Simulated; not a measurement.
Reactions of GeH$_{6}$O$_{2}$Si (`[OH][GeH2][O][SiH3]`).

Isolated molecules relaxed with PBE0-D4/def2-TZVP; ΔE leaves out vibrations. CBS: MP2 limit from def2 TZ/QZ plus the TZ coupled-cluster correction, frozen cores. This one scheme is used for every species. For Ge, Se outer-core shells are correlated without core-valence functions, which leaves a few kJ/mol of doubt a bond. Scalar relativity is left out up to krypton. Each species was taken in one conformer, which may not be the lowest.

Order these by ΔE at CCSD(T)/CBS, lowest first. (Best estimate.)
A. `[OH][GeH2][O][SiH3]` + BH₃ → `[BH2][GeH2][OH]` + `O[SiH3]`
B. `[OH][GeH2][O][SiH3]` + CH₃NH₂ → `C[NH][GeH2][OH]` + `O[SiH3]`
C. `[OH][GeH2][O][SiH3]` + `C[SiH2]B(F)S` → `FB(S)[SiH2][SiH3]` + `C[O][GeH2][OH]`
D. `[OH][GeH2][O][SiH3]` + `OBN[SiH3]` → `OBN([SiH3])[SiH3]` + `[OH][GeH2][OH]`
E. `[OH][GeH2][O][SiH3]` + `N[SiH](O)Cl` → `[OH][GeH2][NH][SiH](O)Cl` + `O[SiH3]`
F. `[OH][GeH2][O][SiH3]` + `[SiH3]S` → `[SiH3][O][GeH2][SH]` + `O[SiH3]`
G. `[OH][GeH2][O][SiH3]` + `[OH][Al]([Cl])[Cl]` → `[SiH3][O][Al]([Cl])[Cl]` + `[OH][GeH2][OH]`
H. `[OH][GeH2][O][SiH3]` + `O=C[SeH]` → `O=C([SiH3])[SeH]` + `[OH][GeH2][OH]`

F (-43.1 kJ/mol), G (-2.7 kJ/mol), E (+20.9 kJ/mol), B (+39.2 kJ/mol), D (+55.8 kJ/mol), A (+65.9 kJ/mol), H (+111.3 kJ/mol), C (+196.5 kJ/mol).

Largest T1 diagnostic: 0.015, for `O=C([SiH3])[SeH]`.

Wall times of runs on species here: PBE0-D4/def2-TZVP vibrational analysis (14 runs), 3.5 s to 3 min each. They ran on 2 to 4 threads of various AMD EPYC, Arm Neoverse and Intel Xeon processors (where recorded), plus one NVIDIA H100 GPU for one of the runs. Some shared hosts and GPUs; development build.
